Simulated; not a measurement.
A made-up structure of C3HB, singlet:

```tsv
atom	x (Å)	y (Å)	z (Å)
B1	-1.6914	-1.2503	1.3818
C2	-0.9689	-0.7911	0.2490
C3	0.0244	0.0044	-0.1189
C4	0.9280	0.7132	-0.5603
H5	0.4001	0.8766	0.3519
```

It is relaxed with PBE-D4/def2-SVP and then PBE0-D4/def2-TZVP. Atoms count as bonded within 1.22 times the sum of their covalent radii (H–H: 0.88 Å). The end point is not checked to be a true minimum.

(1) Does its bonding change? (A judgement: the text doesn't fix the answer.)

Answers

(1) Computed: Yes. Formed: none; broken: C3–H5.

Where it ends: The first stage lowers the energy by 3.38 eV in 23 steps. It ends as C₃HB ([B][C][C][CH]):
```
5
angstrom
B -1.8128 -1.8131 1.2382
C -1.1757 -0.9785 0.2823
C -0.2436 -0.0469 0.1482
C 0.6000 0.8192 -0.0796
H 1.3243 1.5721 -0.2855
```

Labels in which every atom is bracketed show which atoms are joined, not bond orders.

For scale, one of the runs: PBE0-D4/def2-TZVP relaxation, 130 basis functions, launched by `dft run in.yaml --threads 2 --pin off --events-out ev --progress --plain --max-ram 4352MiB`. The run took about 22 s on 2 CPU threads of an Arm Neoverse V1 (shared host).
